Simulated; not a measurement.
Ac V, configuration [Hg] 6p5. All-electron calculation, scalar-relativistic Kohn-Sham, PBE, spin-unpolarised, spherical densities, finite nucleus; Fermi nuclear charge, rms radius 5.6697 fm. Program: a radial shooting solver on a logarithmic mesh with Libxc functionals.

Radial electron density D(r) = 4 pi r^2 rho(r):

r (bohr)  D(r) (e/bohr)
0.001182          23.19
0.001365          27.94
0.001576          33.49
0.001835          40.28
0.002119          47.64
0.002448          55.89
0.002849          65.48
0.003291          75.26
0.003831          86.01
0.004424          96.20
0.00511           105.9
0.005948          114.9
0.00687           121.6
0.007934          125.8
0.009236          127.3
0.01067           125.7
0.01232           121.9
0.01434           116.8
0.01656           113.0
0.01913           112.4
0.02227           117.3
0.02572           127.8
0.0297            142.7
0.03457           159.3
0.03993           170.4
0.04611           172.8
0.05368           164.5
0.062             150.6
0.07218           138.6
0.08336           137.6
0.09627           147.9
0.1121            161.8
0.1294            164.5
0.1495            149.7
0.174             122.3
0.201             102.2
0.2321            99.69
0.2702            110.7
0.312             116.8
0.3604            106.2
0.4195            80.50
0.4845            56.31
0.5595            41.98
0.6514            36.44
0.7523            33.29
0.8688            27.79
1.011             20.24
1.168             14.17
1.36              10.17
1.57              7.899
1.814             5.964
2.111             3.869
2.438             2.121
2.816            0.9361
3.278            0.3037
3.786           0.07848
4.373           0.01461
5.09           0.001651
5.879         0.0001351

D(r) has 4 maxima, at r = 0.00916, 0.0443, 0.123, 0.310 bohr, and minima at 0.0182, 0.0782, 0.219 bohr, inside which lie 1.85, 10.85, 30.04 electrons.

Time and hardware: the run behind this took 0.32 s of wall time on one thread (processor not recorded).
